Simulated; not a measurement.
Reactions of C$_{3}$H$_{7}$FGe, SMILES `CC(F)=[CH][GeH3]`.

Isolated molecules relaxed with PBE0-D4/def2-TZVP; ΔE leaves out vibrations. CCSD(T)/CBS adds triple-zeta CCSD(T) − MP2 to the extrapolated MP2 energy (def2 sets, frozen cores). This one scheme is used for every species, atoms too. Double bonds are as drawn, so ΔE can hold a change between cis and trans. Functionals use def2-TZVPP. B3LYP here is the variant with VWN-RPA as its local correlation; programs differ in this. No spin–orbit coupling; open shells (•) take unrestricted orbitals. Spin–orbit coupling would lower the free atoms: a little for C, F; clearly for Ge. For Br, Ge outer-core shells are correlated without core-valence functions, so the limit isn't a true one: a few kJ/mol of doubt a bond, and 10 to 20 or more in all where bonds break to atoms. Scalar relativity is left out up to krypton. One conformer a species, not always the lowest.

```tsv
reaction	B3LYP-D4 (kJ/mol)	ωB97X-V (kJ/mol)	PBE-D4 (kJ/mol)	PBE0-D4 (kJ/mol)
`C/C(F)=[CH]/[GeH3]` → `C=[CH][GeH2][CH2]F`	43	47	49	50
`C/C(F)=[CH]/[GeH3]` → `C=C(C)F` + `[GeH2]`	144	168	159	168
`C/C(F)=[CH]/[GeH3]` + `C[SiH2]Cl` → `Cl[SiH2][GeH3]` + `C/C=C(/C)F`	15	19	8	11
`C/C(F)=[CH]/[GeH3]` + `[OH][GeH2][F]` → `[F][GeH2][O][GeH3]` + `C=C(C)F`	-43	-42	-32	-34
`C/C(F)=[CH]/[GeH3]` + `BN(C)CF` → `B[N]([GeH3])CF` + `C/C=C(/C)F`	-36	-35	-32	-34
`C/C(F)=[CH]/[GeH3]` → 3 C• + F• + Ge• + 7 H•	4407	4427	4499	4427
`C/C(F)=[CH]/[GeH3]` + H–F → `FC(F)=[CH][GeH3]` + CH₄	25	24	23	28
`C/C(F)=[CH]/[GeH3]` + `OC(Cl)Br` → `Cl[CH]([GeH3])Br` + `C/C(F)=C\O`	42	41	42	42
`C/C(F)=[CH]/[GeH3]` + `CO[SiH2]S` → `CO[SiH2][S][GeH3]` + `C=C(C)F`	-63	-60	-62	-64
`C/C(F)=[CH]/[GeH3]` → `F[C@H]1C[C@@H]1[GeH3]`	70	50	57	50
```

**Question.** Give the CCSD(T)/CBS values in the same order. (Best estimate.)

**Answer.** The program gave: 39, 164, 21, -39, -36, 4416, 42, 38, -60, 61 kJ/mol.

Largest T1 diagnostic: 0.013, for `B[N]([GeH3])CF`.

Wall times of runs on species here (2 to 13 atoms): PBE-D4/def2-TZVPP single point (20 runs), 0.2 to 3.7 s each on 2 to 4 threads, plus one NVIDIA H100 GPU for one of the runs; CCSD(T)/def2-TZVPP single point (20 runs), 0.25 s to 6.5 min each on 2 to 4 threads, plus one NVIDIA H100 GPU for 3 of the runs. They ran on various AMD EPYC, Arm Neoverse and Intel Xeon processors (where recorded). Some hosts and some GPUs were shared with other jobs. The program was a development build.
